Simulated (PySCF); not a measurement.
The PySCF input:
```python
from pyscf import gto, scf, dft

mol = gto.Mole()
mol.atom = '''
    O    -0.048885   -0.672232    0.068074
    C    -0.055710    0.727547   -0.056593
    C     1.225528   -1.236196   -0.081697
    C    -1.414542    1.255894    0.109654
    H     0.633942    1.176472    0.692191
    H     0.360581    1.020338   -1.045939
    H     1.106293   -2.311427    0.033642
    H     1.645512   -1.020470   -1.073121
    H     1.921438   -0.862872    0.681314
    H    -2.222885    0.581822    0.297336
    H    -1.585465    2.310522    0.041800
'''
mol.basis = 'def2-sv(p)'
mol.charge = 0
mol.spin = 1
mol.verbose = 4
mol.build()

mf = dft.UKS(mol)
mf.xc = 'blyp'
mf.kernel()
```

Problem. What does this run give for the number of basis functions, <S^2>, Mulliken (on the basis functions themselves) charges in atom order, dipole moment, total energy?

Solution. 
| Property | Value |
|---|---|
| number of basis functions | 70 |
| <S^2> | 0.753 |
| Mulliken (on the basis functions themselves) charges in atom order | O1 -0.32, C2 0.09, C3 -0.02, C4 -0.21, H5 0.05, H6 0.05, H7 0.08, H8 0.05, H9 0.05, H10 0.10, H11 0.08 |
| dipole moment | 1.21 D |
| total energy | -193.4143 Eh |

These values belong to the state on which the SCF converged, which isn't shown to be the lowest.
